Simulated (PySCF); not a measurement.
## Structure from NMR data

Molecular formula: C₅H₆N₂O₂. Simulated spectra:

1H NMR (400 MHz, computed): δ 8.19 (s, 1H), 8.01 (m, 1H), 7.64 (m, 1H), 6.51 (m, 1H), 6.38 (s, 2H).

13C{1H} NMR (computed): δ 167.1 (CH), 143.7 (CH), 137.0 (CH), 113.9 (CH), 73.9 (CH2).

PySCF calculation with shielding tensors at PBE0/pcSseg-1 (GIAO) and geometry from GFN2-xTB; isolated molecule, no relativistic terms, one conformer, fast rotation and ring inversion assumed for equivalent nuclei.

Referencing at the same level of theory: TMS for 1H and 13C.

Which candidate is it?
A. O=COCn1cccn1
B. COC(=O)c1cc[nH]n1
C. Cc1c[nH]c(C(=O)O)n1

Answers

A. 

- The formula gives 4 degrees of unsaturation (1 ring in the answer).
- 5 carbon signals for 5 carbons: no two carbons are equivalent.
- Carbon types of the structure: 4 × CH, 1 × CH2, which accounts for all hydrogens.
- δC 167.1: ester carbonyl carbon; lone-pair donation from the attached heteroatom keeps it upfield of a ketone carbonyl.
- δC 143.7, 137.0: aromatic CH next to a ring nitrogen.
- δC 113.9: aromatic CH.
- δC 73.9: sp3 CH2 bonded to N and O; 2 electronegative neighbours deshield it.
- δH 6.51: hydrogen on an aromatic CH; aromatic region.

The others: Cc1c[nH]c(C(=O)O)n1 would give 2 signals for carbon-bound and other non-exchanging H, not 5; COC(=O)c1cc[nH]n1 would give 3 signals for carbon-bound and other non-exchanging H, not 5.

Shifts are as computed. Against solution values, carbons near 30 ppm lie about +3 ppm off and those near 130 ppm about +5 ppm. Of 1211 compounds with measured shifts, 218 miss one by over three times the rms of a fit or turn the order of signals round; such compounds aren't used in these exercises. No couplings were computed; multiplicities are counted from neighbouring protons, with m where these are inequivalent, close in shift, in a saturated or five-membered ring or joined by F or P, and br s for small geminal =CH2 splittings.

Time and hardware: 3 timed runs behind this (PBE0/pcSseg-1 NMR shielding; inputs of 15 atoms) needed 23 to 34 s of wall time each, on one thread of Arm Neoverse V1 (where recorded). Some hosts were shared, so the times are rough.
